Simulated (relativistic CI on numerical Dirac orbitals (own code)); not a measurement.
**Electric-dipole transitions in Sg³⁺**

Calculated at this level of theory: Dirac-Coulomb-Breit CI, separate exchange-only KLI orbitals for each configuration, QED by a radiative potential, valence Slater integrals scaled by 0.85, P86 correlation energy added to each configuration (own radial code, finite nucleus).

Configuration list (outside the closed core [Rn] 5f14): 6d³, 6d²7s, 6d²7p, 6d7s7p, 6d²6f, 6d²8s, 6d²7d, 6d²8p, 6d6f7s, 6d²8d, 6d²7f, 6d7s², 7s²7p, 6f7s², 7s²8s, 7s²7d, 7s²8p, 6d7s8s, 7s7p8s, 6f7s8s, 7s8s², 7s7d8s, 7s8s8p, 6d6f², 6f²7s, 6f²7p, 6f³, 6f²8s, 6f²7d, 6f²8p, 6d7p², 7s7p², 7p³, 6f7p², 7p²8s, 7p²7d, 7p²8p, 6d5g², 5g²7s, 5g²7p, 5g²6f, 5g²8s, 5g²7d, 5g²8p. Double excitations out of closed p, d and f shells are left out; levels of such configurations are missing from the list, as are those of other unlisted configurations, and high levels can miss mixing partners. These lack a partner that the ground configuration has and come out too high: 6d²8d, 6d²7f.

| λ vac (nm) | Lower | Upper | A (s⁻¹) | log gf | S velocity/length |
| --- | --- | --- | --- | --- | --- |
| 57.602 | 6d³ ⁴F3/2 [1] | 6d²6f ⁴F°3/2 [170] | 8.34e+09 | 0.22 | 0.88 |
| 58.110 | 6d³ ⁴F3/2 [1] | 6d²6f ⁴G°5/2 [162] | 9.18e+09 | 0.45 | 0.89 |
| 62.188 | 6d³ ⁴F5/2 [3] | 6d²6f ²G°7/2 [147] | 2.17e+09 | 0.00 | 0.88 |
| 62.757 | 6d³ ⁴F5/2 [4] | 6d²6f ²G°7/2 [147] | 1.68e+09 | -0.10 | 0.87 |
| 63.278 | 6d³ ²P3/2 [5] | 6d²6f ⁴D°5/2 [151] | 3.36e+09 | 0.08 | 0.88 |
| 64.187 | 6d³ ⁴F7/2 [7] | 6d²6f ⁴H°9/2 [148] | 2.76e+09 | 0.23 | 0.84 |
| 65.197 | 6d³ ²G9/2 [8] | 6d²6f ⁴I°11/2 [145] | 2.37e+09 | 0.26 | 0.84 |
| 105.83 | 6d²7p ⁴G°5/2 [38] | 6d²7d ⁴H7/2 [113] | 2.99e+09 | 0.60 | 0.87 |
| 106.25 | 6d²7s ²F7/2 [32] | 6d7s7p ²D°5/2 [104] | 3.49e+09 | 0.55 | 0.74 |
| 109.17 | 6d²7p ⁴G°7/2 [42] | 6d²7d ⁴H9/2 [132] | 2.17e+09 | 0.59 | 0.89 |
| 110.71 | 6d²7s ⁴F7/2 [9] | 6d²7p ²G°7/2 [73] | 8.37e+08 | 0.09 | 0.88 |
| 111.24 | 6d²7s ²G7/2 [28] | 6d²7p ²F°5/2 [98] | 2.86e+09 | 0.50 | 0.75 |
| 111.46 | 6d²7p ²G°9/2 [47] | 6d²7d ²H11/2 [159] | 2.37e+09 | 0.72 | 0.89 |
| 111.78 | 6d²7s ⁴F3/2 [2] | 6d²7p ⁴D°1/2 [62] | 2.74e+09 | 0.01 | 0.74 |
| 111.96 | 6d²7s ⁴P3/2 [19] | 6d²7p ⁴P°5/2 [85] | 1.93e+09 | 0.34 | 0.81 |
| 112.08 | 6d³ ⁴F5/2 [3] | 6d²7p ²G°7/2 [63] | 4.62e+08 | -0.16 | 0.92 |
| 112.20 | 6d²7s ⁴F3/2 [2] | 6d²7p ²F°5/2 [61] | 6.55e+08 | -0.13 | 0.91 |
| 113.54 | 6d²7s ⁴F7/2 [9] | 6d²7p ²F°5/2 [69] | 1.51e+09 | 0.24 | 0.72 |
| 114.26 | 6d²7s ²G9/2 [30] | 6d7s7p ²F°7/2 [99] | 3.85e+09 | 0.78 | 0.70 |
| 114.99 | 6d²7s ²G9/2 [24] | 6d7s7p ²F°7/2 [91] | 1.80e+09 | 0.46 | 0.65 |
| 115.05 | 6d²7s ²G9/2 [24] | 6d²7p ²G°9/2 [90] | 2.53e+09 | 0.70 | 0.80 |
| 115.12 | 6d²7s ⁴F3/2 [2] | 6d²7p ⁴F°3/2 [56] | 2.31e+09 | 0.26 | 0.81 |
| 115.13 | 6d²7s ⁴F7/2 [9] | 6d²7p ⁴G°9/2 [67] | 1.80e+09 | 0.55 | 0.92 |
| 115.15 | 6d²7s ⁴F9/2 [15] | 6d7s7p ⁴D°7/2 [77] | 2.68e+09 | 0.63 | 0.68 |
| 116.21 | 6d³ ⁴F5/2 [4] | 6d²7p ²F°5/2 [61] | 1.24e+09 | 0.18 | 0.80 |
| 116.57 | 6d²7s ⁴F9/2 [15] | 6d²7p ⁴G°11/2 [76] | 2.42e+09 | 0.77 | 0.91 |
| 117.30 | 6d³ ⁴F5/2 [3] | 6d²7p ⁴F°3/2 [56] | 1.11e+09 | -0.04 | 0.72 |
| 117.70 | 6d²7s ⁴F5/2 [10] | 6d²7p ²F°7/2 [66] | 1.16e+09 | 0.29 | 0.88 |
| 117.76 | 6d³ ²F7/2 [21] | 6d²7p ²F°7/2 [81] | 1.83e+09 | 0.48 | 0.79 |
| 120.38 | 6d³ ²H9/2 [16] | 6d²7p ²G°7/2 [73] | 1.47e+09 | 0.41 | 0.66 |
| 121.07 | 6d³ ²H11/2 [23] | 6d²7p ²G°9/2 [83] | 2.27e+09 | 0.70 | 0.66 |
| 121.28 | 6d³ ⁴F7/2 [7] | 6d²7p ²F°5/2 [61] | 8.78e+08 | 0.06 | 0.65 |
| 121.75 | 6d³ ²G9/2 [8] | 6d²7p ²G°7/2 [63] | 8.33e+08 | 0.17 | 0.63 |
| 124.79 | 6d²7s ²G9/2 [30] | 6d²7p ²H°11/2 [94] | 1.13e+09 | 0.50 | 0.94 |
| 133.54 | 6d³ ⁴F5/2 [3] | 6d7s7p ⁴D°3/2 [50] | 8.74e+08 | -0.03 | 0.64 |
| 146.86 | 6d²7s ⁴F9/2 [15] | 6d7s7p ⁴F°7/2 [54] | 6.10e+08 | 0.20 | 0.63 |
| 147.83 | 6d³ ⁴F5/2 [3] | 6d²7p ⁴F°5/2 [44] | 4.86e+08 | -0.02 | 0.63 |
| 149.19 | 6d³ ²G9/2 [8] | 6d²7p ²G°9/2 [47] | 6.15e+08 | 0.31 | 0.66 |
| 151.04 | 6d³ ⁴F5/2 [3] | 6d²7p ⁴G°7/2 [42] | 3.74e+08 | 0.01 | 0.74 |
| 151.88 | 6d²7s ⁴F3/2 [2] | 6d7s7p ⁴F°3/2 [41] | 6.10e+08 | -0.07 | 0.69 |
| 151.94 | 6d²7p ⁴G°11/2 [76] | 6d²7d ⁴H13/2 [174] | 2.28e+09 | 1.04 | 0.90 |
| 156.31 | 6d²7p ⁴G°9/2 [67] | 6d²7d ⁴H11/2 [142] | 1.79e+09 | 0.90 | 0.90 |
| 156.49 | 6d³ ⁴F3/2 [1] | 6d²7p ²D°3/2 [39] | 5.54e+08 | -0.09 | 0.63 |
| 171.41 | 6d³ ⁴F3/2 [1] | 6d²7p ⁴G°5/2 [38] | 2.88e+08 | -0.12 | 0.76 |
| 190.29 | 6d²7s ⁴F3/2 [2] | 6d²7p ⁴G°5/2 [38] | 2.53e+08 | -0.08 | 0.85 |

Terms are leading LS components. Brackets give the number of a level in order of energy, since labels repeat. The list gives strong lines, with weight on those to low levels, among the lowest 200 of 1855 levels, so that lines to higher ones, which can be the strongest, are missing, and without lines across small gaps between configurations, and without 3 lines that miss the measured interval by over 3.5 %, start from a term whose rates miss tabulated ones by over 60 %, have gauges far apart or, lacking measured levels, span too small a gap for the errors found; lines with a level outside our table were not tested and can miss by more. Levels whose partners in the same complex of configurations lie outside the list can be far off, and so can their lines. Rates are taken at the computed energies, electric ones in the length gauge. A velocity-to-length ratio far from 1 marks an uncertain rate.

Correlation outside the listed configurations is missing or only estimated: errors of thousands of cm⁻¹ between configurations and terms are usual at this charge. Rates and lifetimes follow the computed energies and can be off by large factors. The fine structure of a lone outer electron comes out too small, for d and f at times inverted, and misplaced configurations move strength between like terms.

LS names give the leading component of a level, which can be under half, so a name can repeat, a term be missing and a line seem to break the LS rules.

Run time: the calculation behind this needed 10 s (wall time) on one thread of Intel Xeon Platinum 8488C (Sapphire Rapids). The host was shared, so the time is rough.
